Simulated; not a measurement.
Results of a calculation; reference values are marked as such.
Task: Coulomb parameter of the 3d shell of neutral cobalt in the model configuration [Ar] 3d7.5 4s1.5, as a second difference U = [E(n + 0.5) + E(n - 0.5) - 2 E(n)] / (0.5)^2 with all orbitals relaxed. "Bare": the charge of the atom changes with n. "Screened": the 4s shell takes up the change at fixed total charge, which measures U(3d,3d) + U(4s,4s) - 2 U(3d,4s). Level of theory: scalar-relativistic Kohn-Sham, PBE, spin-unpolarised, spherical densities, finite nucleus; Fermi nuclear charge, rms radius 3.7875 fm (a radial shooting solver on a logarithmic mesh with Libxc functionals). Estimate both.

Result: U(bare) = 11.500 eV, U(screened by 4s) = 2.873 eV, against the Slater integral F0(3d,3d) = 23.114 eV with frozen orbitals. The step up makes a negative ion, whose loosely bound charge lowers the bare value.

Run times: 5 timed runs behind this needed 0.09 to 0.58 s of wall time each (median 0.1 s), on one thread (processor not recorded).
